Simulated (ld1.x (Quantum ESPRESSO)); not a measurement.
## Logarithmic derivatives: Pd, PAW

- Element: Pd (Z = 46)
- Generator: ld1.x (Quantum ESPRESSO) 7.5
- Type: PAW
- Functional: LDA (PZ)
- Relativity: scalar-relativistic
- Frozen core: [Ar] 3d10 4s2
- Valence charge: 16
- Reference configuration: 4p6 4d9 5s1 5p0
- Partial waves: 5s (bound): rcut 1.70, rcutus 2.35 bohr; 5s channel at 0.9 Ry: rcut 1.70, rcutus 2.35 bohr; 4p (bound): rcut 1.90, rcutus 2.00 bohr; 5p (bound, empty): rcut 1.90, rcutus 2.00 bohr; 4d (bound): rcut 1.65, rcutus 2.15 bohr; 4d channel at -0.1 Ry: rcut 1.65, rcutus 2.15 bohr
- Local potential: all-electron potential smoothed inside 1.80 bohr (lloc = -1)
- Core correction: a·sin(br)/r model core, default radius (ld1.x builds one for every PAW set, though the input has nlcc=.false.)
- Augmentation charge: PSQ, radius 1.75 bohr

The phase is arctan(r·u′/u) with u = r·R(r), unwrapped; energies in Ry, scanned from -6 to 5 Ry. A pole is an energy at which the radial function vanishes at the test radius. The pseudo phase is shifted by a multiple of π to meet the all-electron one at the reference energy, and phase errors are pseudo minus all-electron; the curves can meet again beyond the range given. Levels narrower than the energy grid can be missing from the lists of poles. Where the grid stepped over a known ghost or core level, its pole and its step of π were put in at the level’s energy.

Q: For each channel, where are the poles, and over which energies does the pseudopotential scatter like the atom?

A:

```csv
channel,radius (bohr),reference energy (Ry),"poles, all-electron","poles, pseudo",unbroken range about the reference energy with phases within 0.05 rad,phase error 1 Ry above the reference energy (rad)
s,2.56,-0.34,2.13,"-1.07, 2.13",above -1.1,+0.000
p,2.56,-0.07,"-3.97, 3.41","-3.97, 2.18",below 0.6,-0.089
d,2.56,-0.51,-0.21,-0.21,the whole range,-0.000
```

Note: ghost state, extra bound levels that the all-electron valence spectrum of the same l lacks: s at -14.6 eV (p not tested). A true bound ghost makes a file unfit for plane-wave use. Its overlap operator is not positive definite in a basis up to 400 Ry (lowest eigenvalue p -0.09), so the file is unfit for use: the generalised eigenproblem breaks down once the basis is large enough, and its test numbers describe a broken file.

Phases in the p channel:

```tsv
E (Ry)	all-electron	pseudo
-6.00	1.400	1.398
-5.48	1.389	1.387
-4.96	1.374	1.371
-4.44	1.342	1.339
-3.92	-1.660	-1.662
-3.40	-1.770	-1.773
-2.88	-1.801	-1.804
-2.36	-1.832	-1.836
-1.84	-1.872	-1.876
-1.32	-1.929	-1.933
-0.80	-2.024	-2.027
-0.28	-2.211	-2.212
0.24	-2.685	-2.692
0.76	-3.669	-3.745
1.28	-4.256	-4.354
1.80	-4.480	-4.597
2.32	-4.591	-4.754
2.84	-4.659	-4.936
3.36	-4.708	-5.402
3.88	-4.748	-6.891
4.40	-4.785	-7.455
4.92	-4.823	-7.616
```

Timing: the calculation behind this took 1.9 s of wall time on one thread (processor not recorded).
